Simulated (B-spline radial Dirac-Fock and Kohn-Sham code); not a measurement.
## L2 emission of Cf

System: neutral californium, [Rn] 5f10 6d2 (an excited configuration).

Input file task.json (cfg lists n, l and occupation; rrms is the nuclear radius in fm):

```json
{"items": [{
  "Z": 98,
  "q": 0,
  "cfg": [[1, 0, 2], [2, 0, 2], [2, 1, 6], [3, 0, 2], [3, 1, 6], [3, 2, 10], [4, 0, 2], [4, 1, 6], [4, 2, 10], [4, 3, 14], [5, 0, 2], [5, 1, 6], [5, 2, 10], [5, 3, 10], [6, 0, 2], [6, 1, 6], [6, 2, 2]],
  "A": 251,
  "rrms": 5.8435,
  "do": ["binding", "quiet", "decay"],
  "holes": ["K", "L1", "L2", "L3", "M1", "M2", "M3", "M4", "M5", "N1", "N2", "N3", "N4", "N5", "N6", "N7"]
}]}
```

Run with: `python xray_run.py task.json out`

Calculated with a B-spline atomic structure program, using a relativistic independent-particle model: LDA orbitals of the hole state, radiative multipoles to third order, Auger rates from the Coulomb interaction with a continuum orbital, Dirac-Fock energies.

| line | multipole | energy (eV) | width (meV) | share (%) |
| --- | --- | --- | --- | --- |
| Lη (L2-M1) | E1 | 18339.4 | 123 | 2.12 |
| L2-M3 | E2 | 19981.7 | 7.09 | 0.122 |
| Lβ1 (L2-M4) | E1 | 20621.8 | 4360 | 75.1 |
| Lγ5 (L2-N1) | E1 | 23286.9 | 34.5 | 0.594 |
| L2-N3 | E2 | 23811.0 | 2.24 | 0.0386 |
| Lγ1 (L2-N4) | E1 | 24111.8 | 1040 | 17.8 |
| L2-N6 | E2 | 24569.6 | 7.64 | 0.132 |
| L2-O1 | E1 | 24686.1 | 9.50 | 0.163 |
| Lγ6 (L2-O4) | E1 | 24966.6 | 222 | 3.83 |
| L2-P1 | E1 | 25048.3 | 1.91 | 0.0329 |
| L2-P4 | E1 | 25108.1 | 2.48 | 0.0428 |

The listed lines hold 99.9 % of the radiative rate. The radiative width is 5.81 eV in the length form and 5.96 eV in the velocity form; the two differ because the transition energies are not eigenvalue differences of the potential that gave the orbitals.
